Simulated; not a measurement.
Consider the isomerisation: `C#CB(C)CCl` → `C=C1BCC1Cl`.

Isolated molecules relaxed with PBE0-D4/def2-TZVP; ΔE leaves out vibrations. CBS: MP2 limit from def2 TZ/QZ plus the TZ coupled-cluster correction, frozen cores. DFT in def2-TZVPP. B3LYP here is the variant with VWN-RPA as its local correlation; programs differ in this. One conformer a species, not always the lowest.

(1) Is it downhill or uphill in electronic energy at CCSD(T)/CBS, and by how much? (Best estimate.)

(2) What do these levels give: PBE0-D4, B3LYP-D4, ωB97M-V, SCS-MP2/def2-TZVPP, HF/def2-QZVPP, HF/CBS(def2)? (An estimate is asked.)

Largest T1 diagnostic among the species: 0.012.

Results:

(1) The program gave: Uphill: ΔE = +10.3 kcal/mol.

(2) Computed: PBE0-D4 4.6, B3LYP-D4 10.2, ωB97M-V 8.7, SCS-MP2/def2-TZVPP 11.9, HF/def2-QZVPP 12.9, HF/CBS(def2) 12.9 kcal/mol.

The D4 term adds −1.0 kcal/mol with B3LYP and −0.5 kcal/mol with PBE0; it sums over pairs of atoms, weighted by their polarisabilities, and B3LYP, whose exchange is more repulsive, gets the larger term. From PBE to PBE0 (25 % exact exchange), in def2-TZVPP and without D4, ΔE moves by −1.3 kcal/mol. In def2-TZVPP, CCSD(T) changes the Hartree–Fock value by −2.4 kcal/mol (the triples alone add −0.3 kcal/mol) and MP2 changes it by −1.8 kcal/mol.

Wall times of runs on species here (12 atoms): PBE0-D4/def2-TZVPP single point (2 runs), 3.2 to 4.1 s each; wB97M-V/def2-TZVPP single point (2 runs), 11 to 16 s each; MP2/def2-QZVPP single point (2 runs), 28 to 34 s each; CCSD(T)/def2-TZVPP single point (2 runs), 3.5 to 4.9 min each. They ran on 4 threads of Arm Neoverse V1 or Arm Neoverse V2. The hosts were shared, and the program was a development build.
